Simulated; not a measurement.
`B[SiH2]N[SiH3]` + `C[O][In]([OH])[OH]` → `C[O][In]([OH])[O][SiH3]` + `B[SiH2]N`  (ligand exchange at the Si–N bond)

Isolated molecules relaxed with PBE0-D4/def2-TZVP; ΔE leaves out vibrations. CCSD(T)/CBS adds triple-zeta CCSD(T) − MP2 to the extrapolated MP2 energy (def2 sets, frozen cores). Functionals use def2-TZVPP. B3LYP here is the variant with VWN-RPA as its local correlation; programs differ in this. Elements past krypton have def2 core potentials. For In outer-core shells are correlated without core-valence functions, which leaves a few kJ/mol of doubt a bond. One conformer a species, not always the lowest.

`B[SiH2]N[SiH3]`:

Z-matrix (Å, degrees):
```
Si
N 1 1.733
B 1 2.003 2 113.1
H 1 1.490 2 107.6 3 124.8
H 1 1.502 2 113.1 3 -118.8
Si 2 1.725 1 128.4 3 -160.0
H 2 1.010 1 115.0 3 29.2
H 3 1.196 1 119.8 2 167.5
H 3 1.198 1 123.0 2 -15.5
H 6 1.491 2 113.5 1 -97.9
H 6 1.485 2 107.3 1 21.7
H 6 1.488 2 110.2 1 141.7
```

`C[O][In]([OH])[OH]`:

Cartesian coordinates in Å:
```
C 0.830 1.480 -0.922
O 1.049 0.470 0.034
In -0.355 -0.813 0.549
O 0.042 -2.196 1.899
O -2.144 -0.718 -0.278
H 0.037 2.179 -0.626
H 1.757 2.052 -1.028
H 0.569 1.079 -1.910
H 0.945 -2.135 2.222
H -2.732 -1.398 0.061
```

`C[O][In]([OH])[O][SiH3]`:

```xyz
13

C     1.634    0.549    1.293
O     0.463    1.297    1.531
In   -1.156    0.986    0.468
O    -2.842    1.963    0.679
O    -1.135   -0.415   -0.932
Si   -0.096   -1.503   -1.552
H     1.482   -0.531    1.411
H     2.383    0.862    2.027
H     2.051    0.724    0.293
H    -3.500    1.643    0.056
H     1.128   -0.844   -2.096
H    -0.762   -2.245   -2.656
H     0.349   -2.486   -0.521
```

`B[SiH2]N`:

Cartesian coordinates in Å:
```
B 1.243 -1.049 0.215
Si -0.440 0.013 0.442
N -0.810 0.934 -0.968
H 2.060 -0.799 -0.624
H 1.497 -1.940 0.972
H -0.202 0.814 1.695
H -1.622 -0.843 0.742
H -1.661 1.471 -1.016
H -0.065 1.400 -1.460
```

```tsv
species	B3LYP energy (Eh)
`B[SiH2]N[SiH3]`	-663.50392
`C[O][In]([OH])[OH]`	-457.14200
`C[O][In]([OH])[O][SiH3]`	-747.90474
`B[SiH2]N`	-372.75880
```

(1) Work out ΔE.

Largest T1 diagnostic among the species: 0.017.

Answers

(1) ΔE = (-747.90474) + (-372.75880) − (-663.50392) − (-457.14200) = -0.01762 Eh = -46.3 kJ/mol. CCSD(T)/CBS gives -48.0 kJ/mol.

In def2-TZVPP, CCSD(T) changes the Hartree–Fock value by +10.4 kJ/mol (the triples alone add +1.2 kJ/mol) and MP2 changes it by +11.1 kJ/mol. From PBE to PBE0 (25 % exact exchange), in def2-TZVPP and without D4, ΔE moves by −4.0 kJ/mol.

Wall-clock times of runs on species here (9 to 13 atoms): PBE0-D4/def2-TZVPP single point (4 runs), 2.5 to 12 s each on 2 to 4 threads; CCSD(T)/def2-TZVPP single point (4 runs), 7 s to 1.9 min each on 2 to 4 threads, plus one NVIDIA H100 GPU for 2 of the runs; PBE0-D4/def2-TZVP relaxation (4 runs), 23 to 44 s each on 2 to 4 threads, plus one NVIDIA H100 GPU for 2 of the runs; PBE0-D4/def2-TZVP vibrational analysis (2 runs), 73 s to 2.2 min each on 2 to 4 threads. They ran on AMD EPYC 7R13 or Arm Neoverse V1 (where recorded). Some hosts and some GPUs were shared, so the times are rough. The program was a development build.
